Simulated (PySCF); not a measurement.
Compound: C₃H₅NO₂Si.
SMILES: `O([SiH3])c1ccon1`

The closed-shell SCF was solved with PySCF and density fitting under several settings on one GFN2-xTB geometry (grid level 2 and gas phase unless stated).

| settings | basis functions | SCF cycles | E (Eh) | HOMO (eV) | LUMO (eV) | dipole (D) |
| --- | --- | --- | --- | --- | --- | --- |
| PBE0/pcSseg-1 | 151 | 14 | -611.4566 | -7.68 | -0.31 | 1.78 |
| PBE0/def2-SVPD | 190 | 15 | -611.1914 | -7.70 | -0.42 | 1.87 |
| LC-wPBE/pcSseg-1, IEF-PCM acetonitrile, fitting basis def2-qzvpp-jkfit | 151 | 12 | -611.6495 | -10.55 | 1.95 | 2.48 |
| PBE0/Sadlej pVTZ, start guess sap | 221 | 15 | -611.5825 | -7.60 | -0.39 | 1.83 |
| WP04/aug-cc-pVDZ | 210 | 15 | -622.0980 | -8.70 | -2.56 | 1.88 |
| CAM-B3LYP/6-31G | 77 | 13 | -611.6538 | -8.83 | 1.09 | 1.77 |

Problem. Estimate the row for these settings: LC-wPBE/IGLO-II.

Solution. 
| settings | basis functions | SCF cycles | E (Eh) | HOMO (eV) | LUMO (eV) | dipole (D) |
| --- | --- | --- | --- | --- | --- | --- |
| LC-wPBE/IGLO-II | 197 | 14 | -611.7539 | -10.33 | 2.00 | 1.82 |

Problem. Over all rows, what range does the HOMO–LUMO gap span?

Solution. From 6.14 eV (WP04/aug-cc-pVDZ) to 12.50 eV (LC-wPBE/pcSseg-1, IEF-PCM acetonitrile, fitting basis def2-qzvpp-jkfit). The functional of the narrowest has 12 % exact exchange, that of the widest range-separated exact exchange.

Problem. And the dipole moment?

Solution. From 1.77 D (CAM-B3LYP/6-31G) to 2.48 D (LC-wPBE/pcSseg-1, IEF-PCM acetonitrile, fitting basis def2-qzvpp-jkfit); the largest is 1.40 times the smallest, and the median is 1.83 D.

Problem. Compare two rows with the functional PBE0: PBE0/Sadlej pVTZ, start guess sap and PBE0/def2-SVPD. Which energy is lower, and by how much?

Solution. PBE0/Sadlej pVTZ, start guess sap (221 functions) lies 0.3911 Eh or 245 kcal/mol below PBE0/def2-SVPD (190 functions).

Cycle counts include a coarse-grid stage where the run had one. WP04 was designed for NMR shieldings or shifts; total energies of different functionals aren't comparable. The species at its GFN2-xTB geometry (one conformer only).

Shape of the structure used: `[SiH3:1][O:2][c:3]1[cH:4][cH:5][o:6][n:7]1`: Si1–O2–C3–C4 180°.

Wall time of the runs with 12 atoms in the input: CAM-B3LYP/6-31G NMR shielding, 8.1 s; PBE0/pcSseg-1 NMR shielding, 15 s; LC-wPBE/pcSseg-1 NMR shielding, 17 s; TDDFT PBE0/def2-SVPD, 24 s; TDDFT WP04/aug-cc-pVDZ, 42 s; LC-wPBE/IGLO-II indirect spin-spin coupling, 43 s; PBE0/Sadlej pVTZ NMR shielding, 45 s. They ran on one thread of Arm Neoverse V1. The times give a sense of scale, and aren't a controlled comparison. The hosts were shared with other jobs.
